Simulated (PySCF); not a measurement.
Spectroscopy problems

- couplings computed with B3LYP/pcJ-1 (spin–dipole term left out of most H,H and C,H couplings)
- GFN2-xTB geometry
- PBE0/pcSseg-1 with gauge-including orbitals
- code: PySCF 2.14.0 with density-fitted response routines
- a single conformation, relativity neglected, no solvent, averaged over atoms made equivalent by symmetry, fast rotation or ring inversion

Scale: TMS for 1H, 13C (reference shieldings calculated alike). Multiplet labels drop J under 1 Hz and among equivalent protons, and merge close values. Unscaled 3J(H,H) run several per cent high. Where no couplings were computed, multiplicities follow the n + 1 count of equivalent neighbours, and m marks all less simple cases (inequivalent or close neighbours, rings, F or P nearby). Shifts are as computed. Against solution values, carbons near 30 ppm lie about +3 ppm off and those near 130 ppm about +5 ppm (rms about the fit 2.1 ppm; single classes can miss by 10 ppm). Of 1328 compounds with measured shifts, 309 miss one by over three times the rms of a fit or turn the order of signals round; such compounds aren't used in these exercises. Signals without a measured value on file couldn't be tested in this way; 1H shifts scatter by 0.2 ppm about their fit, and single ones miss by 0.5 ppm.

Question: C4H4N2O. 1H NMR (400 MHz, computed): δ 9.06 (s, 1H), 8.27 (m, 1H), 7.37 (m, 1H), 7.06 (m, 1H). 13C{1H} NMR (computed): δ 160.9 (CH), 139.0 (CH), 138.9 (CH), 121.4 (CH). Give a structure.

Answer: `O=Cn1ccnc1`. The formula gives 4 degrees of unsaturation (1 ring in the answer). 4 carbon signals for 4 carbons: no two carbons are equivalent. Carbon types of the structure: 4 × CH, which accounts for all hydrogens. δC 160.9: amide carbonyl carbon; lone-pair donation from the attached heteroatom keeps it upfield of a ketone carbonyl. δC 139.0: aromatic CH between two ring heteroatoms. δC 138.9, 121.4: aromatic CH next to a ring nitrogen. δH 9.06: hydrogen on an amide carbonyl carbon.

This is the structure that produced the data.

Question: C5H5NO. 1H NMR (600 MHz, computed): δ 6.48 (t, J = 3.1 Hz, 1H), 5.00 (t, J = 3.2 Hz, 1H), 4.76 (m, 1H), 4.76 (m, 1H), 3.83 (m, 1H). 13C{1H} NMR (computed): δ 158.5 (CH), 125.1 (C), 101.5 (CH), 76.5 (CH2), 33.7 (CH). What is it?

Answer: `N#C[C@@H]1C=COC1`. Rings plus π bonds: 4 (1 ring in the answer). 5 carbon signals for 5 carbons: no two carbons are equivalent. Carbon types of the structure: 1 × C, 3 × CH, 1 × CH2, which accounts for all hydrogens. δC 158.5: alkene carbon bearing oxygen; an sp2 carbon further deshielded by the attached heteroatom. δC 125.1: nitrile carbon; C≡N carbons fall here, among the sp2 signals but without a proton. δC 101.5: β carbon of an enol-ether or enamine type C=C; the O or N lone pair pushes π density onto this β carbon and shields it. δC 76.5: sp3 CH2 bonded to O; pulled downfield by the heteroatom. The protons at 5.00 and 6.48 share a coupling of 3.5 Hz (vicinal, cis across C=C).

The data come from this structure; uniqueness wasn't tested. Such data don't tell enantiomers apart.

Question: C7H16. 1H NMR (400 MHz, computed): δ 1.33 (m, 2H), 1.12 (t, 2H), 1.03 (t, 3H), 0.94 (s, 9H). 13C{1H} NMR (computed): δ 50.7 (CH2), 32.4 (C), 31.3 (CH3), 21.6 (CH2), 17.5 (CH3). What is it?

Answer: SMILES CCCC(C)(C)C. Rings plus π bonds: 0. 5 carbon signals for 7 carbons: some carbons are equivalent by symmetry or fast rotation. Carbon types of the structure: 1 × C, 2 × CH2, 4 × CH3, which accounts for all hydrogens. δC 50.7, 21.6: sp3 CH2; a saturated carbon with 2 carbon neighbours and no heteroatom attached. δC 32.4: quaternary sp3 carbon; aliphatic region, no heteroatom directly attached. δC 31.3, 17.5: methyl carbon; a saturated carbon with 1 carbon neighbour and no heteroatom attached. δH 1.33, 1.12: hydrogen on an sp3 CH2; far from electronegative atoms and π systems.

This is the structure that produced the data.

Wall time of the runs: PBE0/pcSseg-1 NMR shielding (3 runs, 11 to 23 atoms), 10 to 45 s each; B3LYP/pcJ-1 indirect spin-spin coupling (12 atoms), 24 s. They ran on one thread of Arm Neoverse V2 or Intel Xeon Platinum 8259CL (where recorded). The times give a sense of scale, and aren't a controlled comparison. Some hosts were shared with other jobs.
